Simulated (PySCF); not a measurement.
**Radial density of Cm⁹²⁺ (curium, charge +92)**

UHF, [He] 2s2, closed-shell 1S. Calculation: PySCF 2.14, in an even-tempered Gaussian basis (17 s from 87 bohr⁻², ratio 2.2; 8 p from 130 bohr⁻², ratio 2.4; 5 d from 400 bohr⁻², ratio 2.4; 5 f from 600 bohr⁻², ratio 2.4; 4 g from 890 bohr⁻², ratio 2.4); the non-relativistic Hamiltonian (point nucleus).

| r (bohr) | 4πr²ρ (e/bohr) |
| --- | --- |
| 0.000250 | 0.4704 |
| 0.000421 | 1.288 |
| 0.000708 | 3.448 |
| 0.00119 | 8.889 |
| 0.00200 | 21.50 |
| 0.00337 | 46.71 |
| 0.00567 | 84.52 |
| 0.00954 | 111.8 |
| 0.0160 | 86.23 |
| 0.0270 | 33.09 |
| 0.0454 | 33.83 |
| 0.0763 | 24.52 |
| 0.128 | 1.926 |
| 0.216 | 0.006006 |

A non-relativistic calculation at this Z misses sizeable relativistic shifts.
